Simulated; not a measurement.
ammonium with 1 NH3 (H7N2), SMILES N.[NH4+] (of its parts, which are bonded in the computed structure), charge +1, multiplicity 1. Atoms are numbered in the order given.

```xyz
9

N      0.0000     0.0000    -1.3017
H      0.8489    -0.4192    -1.6748
H     -0.0614     0.9448    -1.6748
H     -0.7875    -0.5256    -1.6748
H      0.0000     0.0000     0.0000
N      0.0000     0.0000     1.3017
H      0.8489     0.4192     1.6748
H     -0.7875     0.5256     1.6748
H     -0.0614    -0.9448     1.6748
```
Charge +1, spin multiplicity 1.

Geometry: PBE0-D3(BJ)/def2-TZVP.

Two levels are set side by side: PBE-D3(BJ)/def2-TZVP and PBE0-D3(BJ)/def2-TZVP. Each level has its own optimised geometry; the coordinates shown are those of the second. Differences are taken from unrounded values.

```tsv
quantity	PBE0-D3(BJ)
mean bond length (Å)	1.018
bond N1–H2 (Å)	1.018
bond N1–H3 (Å)	1.018
bond N1–H4 (Å)	1.018
bond N6–H7 (Å)	1.018
bond N6–H8 (Å)	1.018
bond N6–H9 (Å)	1.018
```

**Question.** What does PBE-D3(BJ) give, and how far is it from PBE0-D3(BJ)? (An estimate is asked for; the answer gives what the named calculation found.)

**Answer.** 
| quantity | PBE-D3(BJ) | PBE-D3(BJ) minus PBE0-D3(BJ) |
|---|---|---|
| mean bond length (Å) | 1.026 | 0.009 |
| bond N1–H2 (Å) | 1.026 | 0.009 |
| bond N1–H3 (Å) | 1.026 | 0.009 |
| bond N1–H4 (Å) | 1.026 | 0.009 |
| bond N6–H7 (Å) | 1.026 | 0.009 |
| bond N6–H8 (Å) | 1.026 | 0.009 |
| bond N6–H9 (Å) | 1.026 | 0.009 |

Exact exchange shortens and stiffens bonds; PBE has none. Differences between two approximate levels are no errors against the true value.
